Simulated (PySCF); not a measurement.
Si(Cl)2(OMe)(SH) (CH4Cl2OSSi), SMILES Cl[Si](S)(Cl)OC. Atoms are numbered in the order given.

```xyz
10

C     -2.3225     0.0180     1.2953
O     -1.3575     0.7320     0.5400
Si     0.0416     0.1238    -0.0536
S      1.3169    -0.3813     1.5836
Cl     0.8365     1.5713    -1.2715
Cl    -0.3165    -1.5629    -1.2010
H     -3.1354     0.7123     1.5511
H     -1.8875    -0.3816     2.2273
H     -2.7385    -0.8209     0.7124
H      2.0613    -1.2491     0.8604
```

Geometry: B3LYP-D3(BJ)/def2-SVP. This is a generated structure with no PubChem entry under its InChIKey; it may be hypothetical. Other conformers were not sampled.

Method: M06-2X/def2-TZVP run with PySCF.

ESP charges are fitted to the potential on shells at 1.4 to 2.0 van der Waals radii. Atomic charges (e):

```tsv
atom	meta-Löwdin	ESP fit	Löwdin
C1	-0.10	-0.23	-0.35
O2	-0.62	-0.10	0.07
Si3	1.12	(withheld)	-0.78
S4	-0.29	(withheld)	0.17
Cl5	-0.27	-0.06	0.26
Cl6	-0.30	-0.08	0.23
H7	0.13	(withheld)	0.12
H8	0.11	(withheld)	0.11
H9	0.11	(withheld)	0.11
H10	0.12	0.19	0.06
```

Problem. What belongs in the gaps? (Estimate from the structure and the level; the computed values follow.)

Solution. 
- Si3, ESP fit: 0.08
- S4, ESP fit: -0.17
- H7, ESP fit: 0.13
- H8, ESP fit: 0.13
- H9, ESP fit: 0.11

Problem. Give the Mayer and Wiberg (Löwdin basis) orders of the bonds. (Estimate from the structure and the level; the computed values follow.)

Solution. 
```json
[
 {"bond": "C1–O2", "Mayer": "0.89", "Wiberg": "1.48"},
 {"bond": "O2–Si3", "Mayer": "1.23", "Wiberg": "1.61"},
 {"bond": "Si3–S4", "Mayer": "1.20", "Wiberg": "1.63"},
 {"bond": "Si3–Cl5", "Mayer": "1.24", "Wiberg": "1.84"},
 {"bond": "Si3–Cl6", "Mayer": "1.17", "Wiberg": "1.78"},
 {"bond": "C1–H7", "Mayer": "0.97", "Wiberg": "0.94"},
 {"bond": "C1–H8", "Mayer": "0.97", "Wiberg": "0.94"},
 {"bond": "C1–H9", "Mayer": "0.97", "Wiberg": "0.94"},
 {"bond": "S4–H10", "Mayer": "0.93", "Wiberg": "1.00"}
]
```
